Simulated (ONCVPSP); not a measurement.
**Building the ONCV potential for Zr (Z = 40) (PBE, fully relativistic).**

ONCVPSP 4.0.1 was run on this input:

```
# ATOM AND REFERENCE CONFIGURATION
# atsym  z   nc   nv     iexc    psfile
  Zr 40.00    6    4        4      upf
#
#   n    l    f
    1    0    2.00
    2    0    2.00
    2    1    6.00
    3    0    2.00
    3    1    6.00
    3    2   10.00
    4    0    2.00
    4    1    6.00
    4    2    2.00
    5    0    2.00
#
# PSEUDOPOTENTIAL AND OPTIMIZATION
# lmax
    3
#
#   l,   rc,      ep,       ncon, nbas, qcut
    0    2.05    0.00    4    7    5.50
    1    1.35    0.00    4    9    6.10
    2    2.00    0.00    3    7    5.40
    3    1.60    0.21    4    9    6.90
#
# LOCAL POTENTIAL
# lloc, lpopt,  rc(5),   dvloc0
    3    5    1.60    0.00
#
# VANDERBILT-KLEINMAN-BYLANDER PROJECTORs
# l, nproj, debl
    0    3    3.00
    1    3    2.60
    2    2    2.50
    3    0    1.90
#
# MODEL CORE CHARGE
# icmod, fcfact, rcfact
    1    0.45    0.00
#
# LOG DERIVATIVE ANALYSIS
# epsh1, epsh2, depsh
   -4.00    5.00    0.02
#
# OUTPUT GRID
# rlmax, drl
    6.00    0.01
#
# TEST CONFIGURATIONS
# ncnf
    4
# nvcnf
#   n    l    f
    4
    4    0    2.00
    4    1    6.00
    4    2    2.00
    5    0    1.00
#
    4
    4    0    2.00
    4    1    6.00
    4    2    2.00
    5    0    0.00
#
    4
    4    0    2.00
    4    1    6.00
    4    2    1.00
    5    0    0.00
#
    5
    4    0    2.00
    4    1    6.00
    4    2    2.00
    5    0    1.00
    5    1    1.00
#
```

Command:

```bash
oncvpspr.x < Zr.dat > Zr.out
```

The program printed (shortened: citation, most of the input echo, consistency checks and plot data are left out):

```
ONCVPSP  (Optimized Norm-Conservinng Vanderbilt PSeudopotential)
relativistic version 4.0.1

test_data: rc < rc(lloc) for l = 1.  Not allowed.
ERROR: test_data found   1 ERROR; stopping
```

The run stopped because the input breaks a rule of the program: no channel may have a smaller radius than the local channel.

The run took about 0.01 s on one core of a shared server CPU.
